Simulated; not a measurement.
A set of 12 reactions (ligand exchange), with CCSD(T)/CBS values in kJ/mol:

```csv
reaction,ΔE
`CN([SiH3])[SiH2]F` + `CN[SiH2]F` → `CN([SiH2]F)[SiH2]F` + `CN[SiH3]`,8.1
`BN([SiH2][SiH3])[SiH2]Cl` + CH₃NH₂ → `CN[SiH2][SiH3]` + `BN[SiH2]Cl`,0.9
`O[SiH](F)[O][GeH3]` + `CN[SiH2]O` → `C[N]([GeH3])[SiH2]O` + `O[SiH](O)F`,28.5
`[CH3][SbH][S][AlH2]` + CH₃SH → `C[S][SbH][CH3]` + `[AlH2][SH]`,8.0
`[SiH3]C(S)=[Se]` + `NC([SiH3])S` → `NC([SiH3])S[SiH3]` + `SC=[Se]`,-55.4
`C[NH][Zr]([F])([F])[F]` + H₂Se → `[F][Zr]([F])([F])[SeH]` + CH₃NH₂,-27.7
`C[Si](C)(C)[Sn]([Cl])([Cl])[Cl]` + `CC(C)(C)N` → `CC(C)(C)[NH][Sn]([Cl])([Cl])[Cl]` + `C[SiH](C)C`,49.1
`[CH3][Ta]([NH2])([F])=[S]` + H–F → `[NH2][Ta]([F])([F])=[S]` + CH₄,-173.9
`[NH2][Ga]([F])[SiH2]F` + HCl → `[NH2][Ga]([F])[Cl]` + `F[SiH3]`,-94.9
`C[SiH2]C1=NC1` + `CC=N` → `C/C=N\[SiH2]C` + `C1=NC1`,-11.7
`C[NH][GeH2][NH2]` + H–F → `C[NH][GeH2][F]` + NH₃,-65.3
`C[SiH2]C[SiH3]` + `OB(S)S` → `[SiH3]OB(S)S` + `C[SiH2]C`,-85.6
```

Gas-phase electronic energies from the program, PBE0-D4/def2-TZVP geometries. CCSD(T)/CBS adds triple-zeta CCSD(T) − MP2 to the extrapolated MP2 energy (def2 sets, frozen cores). This one scheme is used for every species. DFT in def2-TZVPP. B3LYP here is the variant with VWN-RPA as its local correlation; programs differ in this. Elements past krypton have def2 core potentials. For Ga, Ge, Sb, Se, Sn, Ta, Zr outer-core shells are correlated without core-valence functions, which leaves a few kJ/mol of doubt a bond. Scalar relativity is left out up to krypton. Each species was taken in one conformer, which may not be the lowest.

Task: Give the mean, mean absolute and largest difference (level minus CCSD(T)/CBS, kJ/mol) for: PBE0-D4, B3LYP-D4, ωB97X-V, PBE, r2SCAN, PBE0, B3LYP, HF/def2-TZVPP, MP2/def2-TZVPP, CCSD/def2-TZVPP, CCSD(T)/def2-TZVPP, HF/def2-QZVPP, MP2/def2-QZVPP, MP2/CBS(def2). (Estimate.)

Result: The calculation gave: 
```tsv
level	mean	mean absolute	largest
PBE0-D4	1.0	5.1	17.9
B3LYP-D4	-1.5	6.2	-18.2
ωB97X-V	-2.3	4.6	-19.3
PBE	0.7	9.1	23.1
r2SCAN	-3.1	6.4	-22.8
PBE0	0.1	6.7	20.1
B3LYP	-3.1	8.7	-24.7
HF/def2-TZVPP	-8.2	12.9	-31.9
MP2/def2-TZVPP	-1.4	1.9	-12.0
CCSD/def2-TZVPP	-1.1	2.3	-6.5
CCSD(T)/def2-TZVPP	-0.8	1.6	-4.3
HF/def2-QZVPP	-8.5	13.2	-32.0
MP2/def2-QZVPP	-1.1	1.9	-9.6
MP2/CBS(def2)	-0.6	2.1	-7.7
```

The largest T1 diagnostic in the set is 0.020, for `[NH2][Ta]([F])([F])=[S]` (customary mark 0.02).

CCSD(T)/CBS is a level of theory with its own doubt, and the functionals carry their triple-zeta basis error, so these figures describe this set and don't rank the functionals.

Wall times of runs on species here (2 to 19 atoms): PBE0-D4/def2-TZVPP single point (46 runs), 0.15 to 11 s each on 2 to 6 threads, plus one NVIDIA H100 GPU for 6 of the runs; wB97X-V/def2-TZVPP single point (46 runs), 0.4 to 16 s each on 2 to 6 threads, plus one NVIDIA H100 GPU for 6 of the runs; PBE0-D4/def2-TZVP relaxation (46 runs), 0.65 s to 2.1 min each on 2 to 6 threads, plus one NVIDIA H100 GPU for 7 of the runs; PBE0-D4/def2-TZVP vibrational analysis (35 runs), 1.2 s to 5.1 min each on 2 to 4 threads. They ran on various AMD EPYC, Arm Neoverse and Intel Xeon processors (where recorded). Some hosts and some GPUs were shared with other jobs. The program was a development build.
